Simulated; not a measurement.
Isolated molecules relaxed with PBE0-D4/def2-TZVP; ΔE leaves out vibrations. CCSD(T)/CBS is the MP2 limit (def2-TZVPP, def2-QZVPP) plus CCSD(T) − MP2 in def2-TZVPP, frozen cores. This one scheme is used for every species. DFT in def2-TZVPP. B3LYP here is the variant with VWN-RPA as its local correlation; programs differ in this. Each species was taken in one conformer, which may not be the lowest.

`C=C(Cl)S[SiH3]` + NH₃ → `C=C(N)Cl` + `[SiH3]S`  (substitution at a C–S bond)

```json
{"level": "PBE-D4", "ΔE (kcal/mol)": "-1.4"}
{"level": "B2PLYP", "ΔE (kcal/mol)": "-2.4"}
{"level": "PBE", "ΔE (kcal/mol)": "-3.0"}
{"level": "B3LYP", "ΔE (kcal/mol)": "-4.2"}
{"level": "HF/def2-TZVPP", "ΔE (kcal/mol)": "-6.3"}
{"level": "HF/def2-QZVPP", "ΔE (kcal/mol)": "-6.2"}
{"level": "SCS-MP2/def2-QZVPP", "ΔE (kcal/mol)": "0.0"}
{"level": "CCSD/CBS(def2)", "ΔE (kcal/mol)": "-1.1"}
```

(1) What does CCSD(T)/CBS give? (An estimate is asked.)

Largest T1 diagnostic among the species: 0.012.

Answers

(1) Computed: 0.0 kcal/mol. The listed levels differ from it by -1.4, -2.4, -3.0, -4.2, -6.3, -6.2, 0.0, -1.1 kcal/mol.

In def2-TZVPP, CCSD(T) changes the Hartree–Fock value by +5.3 kcal/mol (the triples alone add +1.1 kcal/mol) and MP2 changes it by +6.6 kcal/mol. The D4 term adds +2.7 kcal/mol with B3LYP and +1.5 kcal/mol with PBE0; it sums over pairs of atoms, weighted by their polarisabilities, and B3LYP, whose exchange is more repulsive, gets the larger term.

CCSD(T)/CBS has its own doubt, a few kJ/mol and more with outer-core shells, so smaller differences from it don't rank the levels.

Wall times of runs on species here (4 to 10 atoms): PBE-D4/def2-TZVPP single point (4 runs), 1.1 to 2.8 s each on 2 to 4 threads; CCSD(T)/def2-QZVPP single point, 10 s on 2 threads; MP2/def2-QZVPP single point (3 runs), 5.5 to 25 s each on 2 to 4 threads; CCSD(T)/def2-TZVPP single point (4 runs), 1.6 s to 2.2 min each on 2 to 4 threads. They ran on AMD EPYC 7R13 or Arm Neoverse V1 (where recorded). Some hosts were shared, so the times are rough. The program was a development build.
